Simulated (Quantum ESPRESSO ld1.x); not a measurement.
Results of a calculation; reference values are marked as such.
Species: the berkelium ion Bk+. Configuration: [Rn] 5f9 7s1. Level of theory: scalar-relativistic Kohn-Sham, PW91, spin-unpolarised, spherical densities, point nucleus (ld1.x of Quantum ESPRESSO 7.5).

Normalised radial functions P(r) = r R(r), r in bohr:

| r | 6p | 7p |
|---|---|---|
| 0.001179 | 0.0034 | 0.0010 |
| 0.001921 | 0.0074 | 0.0021 |
| 0.003155 | 0.0159 | 0.0046 |
| 0.005181 | 0.0332 | 0.0095 |
| 0.008441 | 0.0649 | 0.0186 |
| 0.01386 | 0.1150 | 0.0330 |
| 0.02276 | 0.1640 | 0.0471 |
| 0.03708 | 0.1395 | 0.0400 |
| 0.06089 | -0.0469 | -0.0135 |
| 0.09999 | -0.2314 | -0.0664 |
| 0.1629 | 0.0348 | 0.0103 |
| 0.2675 | 0.3083 | 0.0880 |
| 0.4392 | -0.3068 | -0.0896 |
| 0.7155 | -0.2322 | -0.0573 |
| 1.175 | 0.7648 | 0.2157 |
| 1.93 | 0.7475 | 0.0495 |
| 3.143 | 0.2169 | -0.3784 |
| 5.162 | 0.0166 | -0.4781 |
| 8.476 | 0.0002 | -0.1862 |
| 13.81 | 0.0000 | -0.0151 |

6p: eigenvalue -30.358 eV, 4 radial nodes at r = 0.0554, 0.157, 0.359, 0.803 bohr, <r> = 1.68 bohr, 90 % of the charge inside 2.44 bohr. 7p (empty): eigenvalue -5.138 eV, 5 radial nodes at r = 0.0554, 0.157, 0.357, 0.788, 2.05 bohr, <r> = 5.08 bohr, 90 % of the charge inside 7.38 bohr.

The calculation behind this needed 1 s on one thread of Intel Xeon at 2.6 GHz. The host was shared with other jobs.
